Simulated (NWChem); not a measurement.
|  | SMILES | formula | geometry optimised at |
|---|---|---|---|
| A | Cl[Si@H]1C=C[SiH2]1 | C2H5ClSi2 | PBE0/def2-SVP |
| B | O=C1OC[SiH2]1 | C2H4O2Si | PBE-D3(BJ)/def2-SVP |
| C | [Al]([NH2])([Br])[NH2] | AlN2H4Br | PBE0/def2-SVP |
| D | S[Si](Cl)(Cl)Cl | SiHSCl3 | PBE0/def2-SVP |

Task: Rank by dipole moment, lowest first, as NWChem gives it at PBE0/6-311G**. Flexible species stand in one conformer each, which need not be the lowest.

Result: D (1.45 D), A (2.26 D), C (2.84 D), B (4.32 D)
